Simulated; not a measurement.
Problem. Ts, 117 electrons, occupied as [Rn] 5f14 6d10 7s2 7p5 (a chosen configuration; the ground configuration is not known). All-electron calculation, Dirac Kohn-Sham, PBEsol, spin-unpolarised, spherical densities, finite nucleus; open shells are shared between the two j in proportion to 2j + 1; Fermi nuclear charge, rms radius 6.13 fm (estimated from 0.836 A^(1/3) + 0.57 fm). Program: a radial shooting solver on a logarithmic mesh with Libxc functionals.

Spin-orbit splittings of the eigenvalues, e(l+1/2) - e(l-1/2), with zeta = 2 splitting/(2l+1) and mean radii in bohr:

shell  occ.  splitting (eV)  zeta (eV)  <r> j=l-1/2  <r> j=l+1/2
2p        6           14020       9346      0.02801      0.04238
3p        6            3416       2278      0.09030       0.1159
3d       10               ?          ?      0.09851       0.1053
4p        6           988.1      658.7       0.2060       0.2522
4d       10           151.0      60.40       0.2431       0.2549
4f       14           45.08      12.88       0.2337       0.2392
5p        6           292.7      195.1       0.4190       0.5072
5d       10           39.95      15.98       0.5307       0.5556
5f       14           9.151      2.615       0.6201       0.6345
6p        6           68.44      45.63       0.8672        1.081
6d       10           6.261      2.505        1.308        1.396
7p        5           7.738      5.159        2.206        3.135

Estimate the 3d splitting.

Solution. 547.7 eV (zeta = 219.1 eV).

Cost: the calculation behind this needed 0.28 s on one thread (processor not recorded).
